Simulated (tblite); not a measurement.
C2H9NPSi (doublet state).
Atom-mapped SMILES: `[CH3:1][N:2][CH2:3][SiH2:4][PH2:5]` (hydrogens: H6, H7, H8 on C1; H9, H10 on C3; H11, H12 on Si4; H13, H14 on P5)

Cartesian coordinates in Å at the GFN2-xTB level; atoms count from 1:
```
atom  x, y, z in Å
C1    -2.3046   -0.3445    0.3030
N2    -1.4726   -0.1748   -0.8266
C3    -0.4165    0.6955   -0.7046
Si4    1.0322   -0.4871   -0.1449
P5     2.8538    0.7877    0.1968
H6    -3.3354   -0.1180    0.0094
H7    -2.0338    0.2858    1.1628
H8    -2.2943   -1.3962    0.6086
H9    -0.5274    1.4971    0.0422
H10   -0.1469    1.1141   -1.6754
H11    0.6832   -1.0840    1.1497
H12    1.1458   -1.5427   -1.1541
H13    3.7285   -0.2830    0.2039
H14    3.0873    1.0496   -1.1430
```

Computed values, GFN2-xTB/tblite, gas phase, harmonic and unscaled. Against measured fundamentals such values can be off by several per cent, at times by over 20. Modes of hydrogen on phosphorus and silicon can be 10 to 20 % off. One conformer, not necessarily the lowest. Open shells enter through the occupations alone, without spin polarisation, and single modes of such species can be off by tens of per cent.

Harmonic wavenumbers (cm⁻¹): 50.0, 70.2, 83.4, 99.0, 129.9, 163.3, 390.4, 456.7, 463.3, 542.4, 599.5, 647.3, 676.4, 714.8, 769.3, 812.7, 987.8, 1038.2, 1080.3, 1113.0, 1142.5, 1220.6, 1278.7, 1392.3, 1440.9, 1447.1, 1476.0, 2216.8, 2240.1, 2301.0, 2385.7, 2805.6, 2860.7, 2902.9, 2938.7, 2946.1.

A = 9146, B = 1206, C = 1171 MHz; mass 106.024 u (most abundant isotopes); point group C1, symmetry number 1; spin multiplicity 2.

**Question.** What is the zero-point energy?

**Answer.** Half the sum of the wavenumbers: 21942 cm⁻¹ = 62.73 kcal/mol.

**Question.** Give the ideal-gas entropy at 298.15 K and 1 bar in the rigid-rotor, harmonic-oscillator model (classical rotation).

**Answer.** Translation 39.92, rotation 27.61, vibration 27.17, spin (R ln 2) 1.38: S = 96.1 cal/(mol K).

**Question.** And Cp and H(298.15 K) − H(0)?

**Answer.** Cp = 32.20 cal/(mol K), of which vibrations give 24.25 (their classical limit is 36 R = 71.5); H(298.15 K) − H(0) = 6.35 kcal/mol without the zero-point energy, 3.98 from vibrations.

**Question.** Which modes carry the vibrational entropy at 298.15 K?

**Answer.** 50.0 cm⁻¹: 4.82; 70.2 cm⁻¹: 4.15; 83.4 cm⁻¹: 3.81; 99.0 cm⁻¹: 3.47; 129.9 cm⁻¹: 2.95; 163.3 cm⁻¹: 2.51 cal/(mol K); the other 30 give 5.46 together.

**Question.** Blend soft modes into free rotors: weight 1/[1 + (100 cm⁻¹/ν̃)⁴] for the oscillator and the rest for a rotor with moment μB/(μ + B), μ = h/(8π²ν), B = 10⁻⁴⁴ kg m². What vibrational entropy results?

**Answer.** 24.28 cal/(mol K) in place of 27.17, which changes −T·S at 298.15 K by +0.86 kcal/mol.

**Question.** How do the functions run with temperature in this model?

**Answer.** 
| T (K) | S (cal/(mol K)) | Cp (cal/(mol K)) | H − H(0) (kcal/mol) | G − H(0) (kcal/mol) | ln q(vib) |
| --- | --- | --- | --- | --- | --- |
| 100 | 69.9 | 18.5 | 1.36 | -5.63 | 2.03 |
| 200 | 84.7 | 25.1 | 3.53 | -13.41 | 4.66 |
| 300 | 96.3 | 32.3 | 6.41 | -22.47 | 7.00 |
| 500 | 115.8 | 44.3 | 14.14 | -43.74 | 11.28 |
| 800 | 139.4 | 56.2 | 29.37 | -82.15 | 17.05 |
| 1000 | 152.6 | 61.5 | 41.18 | -111.38 | 20.53 |

q(vib) and H(0) count from the zero-point level.

Hindered rotation and anharmonicity are outside this model. Other conformers, if any are populated, would add a mixing term that is left out. The structure is chiral; the term R ln 2 for an equal mix with its mirror image is left out.

Time: 0.32 s of wall time. Hardware: one thread of an Arm Neoverse V2, no GPU, on a shared host. This covers the Hessian and the dipole derivatives.
